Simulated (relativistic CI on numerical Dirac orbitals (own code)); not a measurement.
## Electric-dipole lines of Md98+

These numbers are calculated, not measured: Dirac-Coulomb-Breit CI, separate exchange-only KLI orbitals for each configuration, model QED (radiative potential, 1s self-energy scaled to tabulated hydrogen-like ionisation energies), unscaled Slater integrals (own radial code, finite nucleus).

Configuration list (outside the closed core 1s2): 2s, 2p, 3s, 3p, 3d, 4s, 4p, 4d, 4f, 5s, 5p, 5d, 5f, 5g, 6s, 6p, 6d. Levels of other configurations are missing.

| λ vac (nm) | Lower | Upper | A (s⁻¹) | gf | Branching (%) |
| --- | --- | --- | --- | --- | --- |
| 0.04764 | 2p ²P°3/2 [3] | 4d ²D5/2 [14] | 1.99e+15 | 4.06e-01 | 74.0 |
| 0.04825 | 2p ²P°1/2 [2] | 3d ²D3/2 [7] | 6.40e+15 | 8.93e-01 | 85.1 |
| 0.05163 | 2s ²S1/2 [1] | 3p ²P°1/2 [5] | 3.40e+15 | 2.72e-01 | 99.4 |
| 0.06363 | 2p ²P°3/2 [3] | 3d ²D5/2 [8] | 6.07e+15 | 2.21e+00 | 98.3 |
| 0.12300 | 3p ²P°3/2 [6] | 5d ²D5/2 [21] | 3.34e+14 | 4.55e-01 | 23.8 |
| 0.12311 | 3d ²D3/2 [7] | 5f ²F°5/2 [20] | 4.54e+14 | 6.19e-01 | 58.7 |
| 0.12853 | 3d ²D5/2 [8] | 5f ²F°7/2 [23] | 4.38e+14 | 8.67e-01 | 60.6 |
| 0.14057 | 3p ²P°1/2 [5] | 4d ²D3/2 [12] | 4.61e+14 | 5.46e-01 | 13.9 |
| 0.17658 | 3p ²P°3/2 [6] | 4d ²D5/2 [14] | 6.62e+14 | 1.86e+00 | 24.6 |
| 0.17680 | 2s ²S1/2 [1] | 2p ²P°3/2 [3] | 2.58e+14 | 4.83e-01 | 99.5 |
| 0.17681 | 3d ²D3/2 [7] | 4f ²F°5/2 [13] | 1.32e+15 | 3.70e+00 | 89.7 |
| 0.18689 | 3d ²D5/2 [8] | 4f ²F°7/2 [15] | 1.32e+15 | 5.51e+00 | 95.8 |
| 0.20827 | 3p ²P°3/2 [6] | 4s ²S1/2 [9] | 3.51e+14 | 4.57e-01 | 33.4 |
| 0.37981 | 4p ²P°3/2 [11] | 5d ²D5/2 [21] | 1.35e+14 | 1.75e+00 | 9.6 |
| 0.38029 | 4d ²D3/2 [12] | 5f ²F°5/2 [20] | 2.36e+14 | 3.07e+00 | 30.5 |
| 0.39899 | 4f ²F°5/2 [13] | 5g ²G7/2 [22] | 4.05e+14 | 7.73e+00 | 93.9 |
| 0.39902 | 4d ²D5/2 [14] | 5f ²F°7/2 [23] | 2.48e+14 | 4.74e+00 | 34.4 |
| 0.40768 | 4f ²F°7/2 [15] | 5g ²G9/2 [24] | 4.08e+14 | 1.02e+01 | 97.3 |
| 0.45508 | 4p ²P°3/2 [11] | 5s ²S1/2 [16] | 1.15e+14 | 7.13e-01 | 18.1 |
| 0.59562 | 3s ²S1/2 [4] | 3p ²P°3/2 [6] | 4.20e+13 | 8.93e-01 | 2.9 |
| 0.61701 | 3p ²P°1/2 [5] | 3d ²D3/2 [7] | 2.62e+13 | 5.98e-01 | 0.3 |
| 0.69989 | 5p ²P°3/2 [18] | 6d ²D5/2 [29] | 3.94e+13 | 1.74e+00 | 4.8 |
| 0.84777 | 5p ²P°3/2 [18] | 6s ²S1/2 [25] | 4.53e+13 | 9.76e-01 | 11.4 |
| 1.4375 | 4s ²S1/2 [9] | 4p ²P°3/2 [11] | 1.02e+13 | 1.27e+00 | 1.1 |
| 1.4845 | 4p ²P°1/2 [10] | 4d ²D3/2 [12] | 8.07e+12 | 1.07e+00 | 0.2 |
| 2.8548 | 5s ²S1/2 [16] | 5p ²P°3/2 [18] | 3.34e+12 | 1.63e+00 | 0.6 |
| 2.9438 | 5p ²P°1/2 [17] | 5d ²D3/2 [19] | 2.84e+12 | 1.48e+00 | 0.2 |
| 5.0001 | 6s ²S1/2 [25] | 6p ²P°3/2 [27] | 1.32e+12 | 1.98e+00 | 0.4 |
| 5.1518 | 6p ²P°1/2 [26] | 6d ²D3/2 [28] | 1.17e+12 | 1.85e+00 | 0.1 |
| 11.743 | 5p ²P°3/2 [18] | 5d ²D5/2 [21] | 5.76e+10 | 7.15e-01 | 0.0 |

Terms are leading LS components. Brackets give the number of a level in order of energy, since labels repeat. The list gives strong lines, with weight on those to low levels, without lines whose two gauges differ by over a factor of 2.5. Levels whose partners in the same complex of configurations lie outside the list can be far off, and so can their lines. Rates are taken at the computed energies, electric ones in the length gauge.

At this charge energies of transitions that change n are usually good to better than 1 %, and those within a shell (Δn = 0) to a few per cent.

The run behind this needed 0.91 s on one thread (processor not recorded).
